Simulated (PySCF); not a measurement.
From one molecule to another.

First species: C8H9N.
SMILES: `[H]/N=C/c1ccccc1C`

Second species: 1,2-butanediamine, C₄H₁₂N₂.
Atom-mapped SMILES: `[CH3:1][CH2:2][C@H:3]([NH2:4])[CH2:5][NH2:6]` (hydrogens: H7, H8, H9 on C1; H10, H11 on C2; H12 on C3; H13, H14 on N4; H15, H16 on C5; H17, H18 on N6)

Geometry (PBE0-D3(BJ)/def2-SVP, Å), atoms numbered from 1 in this order:
```xyz
18
C4H12N2 angstrom
C     -2.2734    0.1780    0.2019
C     -0.9899   -0.4492   -0.3149
C      0.2487   -0.1325    0.5316
N      0.5003    1.2891    0.7312
C      1.5059   -0.7617   -0.0704
N      1.8963   -0.0563   -1.2790
H     -2.2061    1.2774    0.2193
H     -2.5017   -0.1555    1.2282
H     -3.1349   -0.0845   -0.4304
H     -0.7820   -0.1161   -1.3465
H     -1.1095   -1.5456   -0.3660
H      0.1086   -0.5790    1.5332
H      0.4118    1.7707   -0.1639
H     -0.2012    1.6988    1.3426
H      2.2935   -0.7734    0.7100
H      1.2908   -1.8121   -0.3272
H      2.3503    0.8178   -1.0190
H      2.5869   -0.5898   -1.8002
```

Levels: B3LYP/def2-SVPD for dipole moment, HOMO energy, LUMO energy, HOMO–LUMO gap, static isotropic polarisability and electronic spatial extent ⟨r²⟩ about the centre of nuclear charge; TDDFT B3LYP/def2-SVPD for lowest singlet excitation; PBE0-D3(BJ)/def2-SVP for rotational constant A and rotational constant C. Geometries: PBE0-D3(BJ)/def2-SVP. Each structure is a single optimised conformer of the isolated species, non-relativistic unless stated; the electronic structure was computed with PySCF and density fitting.

Dipoles, sizes and rotational constants follow the conformer. The torsions of the flexible species, by atom-mapped SMILES:
- `[H]/[N:9]=[CH:8]/[c:7]1[c:2]([CH3:1])[cH:3][cH:4][cH:5][cH:6]1`: C6–C7–C8–N9 0°
- `[CH3:1][CH2:2][C@H:3]([NH2:4])[CH2:5][NH2:6]`: C1–C2–C3–N4 -55°, C2–C3–C5–N6 72°, H–N4–C3–C2 -46°, H–N4–C3–C2 70°, H–N6–C5–C3 77°, H–N6–C5–C3 -167°

```json
{"property": "dipole moment", "column X": "0.37 D", "column Y": "2.16 D"}
{"property": "HOMO energy", "column X": "-6.42 eV", "column Y": "-6.85 eV"}
{"property": "LUMO energy", "column X": "0.36 eV", "column Y": "-1.68 eV"}
{"property": "HOMO–LUMO gap", "column X": "6.78 eV", "column Y": "5.17 eV"}
{"property": "lowest singlet excitation", "column X": "5.84 eV", "column Y": "4.46 eV"}
{"property": "static isotropic polarisability", "column X": "69.9 au", "column Y": "104.3 au"}
{"property": "electronic spatial extent ⟨r²⟩ about the centre of nuclear charge", "column X": "737 bohr²", "column Y": "1202 bohr²"}
{"property": "rotational constant A", "column X": "5.811 GHz", "column Y": "2.496 GHz"}
{"property": "rotational constant C", "column X": "1.907 GHz", "column Y": "0.967 GHz"}
```

Question: Which column belongs to which species?

Answer: Column X is the second species and column Y the first. The first has 18 atoms and 64 electrons, the second 18 and 50.

Question: How does each property change from the first species to the second?

Answer: dipole moment -1.79 D; HOMO energy +0.43 eV; LUMO energy +2.04 eV; HOMO–LUMO gap +1.61 eV; lowest singlet excitation +1.38 eV; static isotropic polarisability -34.4 au; electronic spatial extent ⟨r²⟩ about the centre of nuclear charge -465 bohr²; rotational constant A +3.315 GHz; rotational constant C +0.940 GHz.

On the first: The principal polarisabilities are 60.1, 115.4 and 137.5 au; their mean is the isotropic value. S1 lies 0.71 eV below the HOMO–LUMO gap; its leading configuration is HOMO−2→LUMO, weight 0.98.

On the second: The principal polarisabilities are 64.4, 67.0 and 78.1 au; their mean is the isotropic value.

Wall-clock times with 18 atoms in the input: PBE0-D3(BJ)/def2-SVP geometry optimisation (2 runs), 36 to 76 s each; TDDFT B3LYP/def2-SVPD (2 runs), 64 to 76 s each. They ran on one thread (processor not recorded). This isn't a like-for-like benchmark.
